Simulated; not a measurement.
Consider the ligand exchange at the Si–Se bond: `O[Si](O)(O)[SeH]` + dimethylamine → `CN(C)[Si](O)(O)O` + H₂Se.

Gas-phase electronic energies from the program, PBE0-D4/def2-TZVP geometries. CCSD(T)/CBS adds triple-zeta CCSD(T) − MP2 to the extrapolated MP2 energy (def2 sets, frozen cores). DFT in def2-TZVPP. B3LYP here is the variant with VWN-RPA as its local correlation; programs differ in this. HSE06 is defined as in plane-wave codes. For Se outer-core shells are correlated without core-valence functions, which leaves a few kJ/mol of doubt a bond. Scalar relativity is left out up to krypton. One conformer a species, not always the lowest.

| level | ΔE (kJ/mol) | difference from CCSD(T)/CBS |
| --- | --- | --- |
| LDA (SPW92) | -5.3 | -2.4 |
| PBE-D4 | 5.0 | 7.9 |
| revPBE-D4 | 3.2 | 6.1 |
| BLYP-D4 | -4.1 | -1.2 |
| r2SCAN-D4 | -0.8 | 2.1 |
| B97M-V | -4.3 | -1.4 |
| B3LYP-D4 | -5.4 | -2.5 |
| r2SCANh-D4 | -1.3 | 1.6 |
| r2SCAN0-D4 | -2.0 | 0.9 |
| HSE06-D4 | 2.7 | 5.6 |
| CAM-B3LYP-D4 | -10.1 | -7.2 |
| ωB97X-V | -4.4 | -1.5 |
| ωB97M-V | -5.3 | -2.4 |
| B2PLYP | -2.1 | 0.8 |
| PBE-QIDH | 0.2 | 3.1 |
| PBE | 9.7 | 12.6 |
| revPBE | 15.3 | 18.2 |
| r2SCAN | 1.2 | 4.1 |
| B3LYP | 1.1 | 4.0 |
| r2SCANh | 0.7 | 3.6 |
| HSE06 | 6.6 | 9.5 |
| BHLYP | -3.6 | -0.7 |
| CAM-B3LYP | -5.9 | -3.0 |
| LC-ωPBE | 0.0 | 2.9 |
| RPA@PBE/def2-TZVPP | -11.6 | -8.7 |
| HF/def2-SVP | -10.3 | -7.4 |
| MP2/def2-SVP | -12.4 | -9.5 |
| CCSD/def2-SVP | -15.5 | -12.6 |
| CCSD(T)/def2-SVP | -15.6 | -12.7 |
| HF/def2-TZVPP | -2.8 | 0.1 |
| MP2/def2-TZVPP | -4.7 | -1.8 |
| SCS-MP2/def2-TZVPP | -6.1 | -3.2 |
| CCSD/def2-TZVPP | -8.4 | -5.5 |
| CCSD(T)/def2-TZVPP | -8.2 | -5.3 |
| HF/def2-QZVPP | -3.7 | -0.8 |
| MP2/def2-QZVPP | -2.0 | 0.9 |
| SCS-MP2/def2-QZVPP | -3.7 | -0.8 |
| HF/CBS(def2) | -3.9 | -1.0 |
| MP2/CBS(def2) | 0.6 | 3.5 |
| CCSD/CBS(def2) | -3.1 | -0.2 |
| CCSD(T)/CBS | -2.9 | 0 |

Question: What do rigid-rotor, harmonic-oscillator terms from PBE0-D4/def2-TZVP frequencies (298.15 K, 1 bar) make of the CCSD(T)/CBS value? (Best estimate.)

Answer: The calculation gave: ΔZPE = -11.0 kJ/mol, ΔH = -11.9 kJ/mol, ΔS = -10 J/(mol·K), ΔG = -9.0 kJ/mol. Modes under 50 cm⁻¹ make the entropy rough.

Largest T1 diagnostic among the species: 0.011.

At CCSD(T), def2-SVP lies −12.7 kJ/mol from the extrapolated value and def2-TZVPP −5.3 kJ/mol. From PBE to PBE0 (25 % exact exchange), in def2-TZVPP and without D4, ΔE moves by −3.2 kJ/mol. The D4 term adds −6.5 kJ/mol with B3LYP and −4.2 kJ/mol with PBE0; it sums over pairs of atoms, weighted by their polarisabilities, and B3LYP, whose exchange is more repulsive, gets the larger term.

Wall-clock times of runs on species here (3 to 16 atoms): revPBE-D4/def2-TZVPP single point (4 runs), 0.45 to 8 s each on 2 to 4 threads, plus one NVIDIA H100 GPU for one of the runs; r2SCAN-D4/def2-TZVPP single point (4 runs), 1.3 to 8.5 s each on 2 to 4 threads, plus one NVIDIA H100 GPU for one of the runs; wB97X-V/def2-TZVPP single point (4 runs), 1.3 to 14 s each on 2 to 4 threads, plus one NVIDIA H100 GPU for one of the runs; PBE0-D4/def2-TZVP vibrational analysis (4 runs), 4.5 s to 3.2 min each on 2 to 4 threads, plus one NVIDIA H100 GPU for one of the runs. They ran on AMD EPYC 7R13 or Arm Neoverse V1 (where recorded). Some hosts and some GPUs were shared, so the times are rough. The program was a development build.
